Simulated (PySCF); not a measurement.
C₂H₄BFO₂, SMILES [C@@H]1(B(OC1)F)O.

Geometry optimised at PBE0-D3(BJ)/def2-SVP. The structure was generated by enumeration; whether it is a known compound was not checked. One conformer was computed; it need not be the lowest.

Level of theory: PBE/def2-TZVP run with PySCF.

Isolated molecule, no solvent.

| Item | Result |
|---|---|
| total energy | -353.58117 hartree |
| highest occupied level | -6.38 eV |
| lowest empty level | -1.24 eV |
| orbital gap | 5.14 eV |
| dipole moment | 1.10 D |
| quadrupole, principal values (traceless, Buckingham form, about the centre of nuclear charge) | -9.86, 0.70, 9.15 D·Å |
| mean static polarisability | 43.2 bohr³ (6.40 Å³) |
| polarisability, principal values | 37.9, 43.9, 47.6 bohr³ |
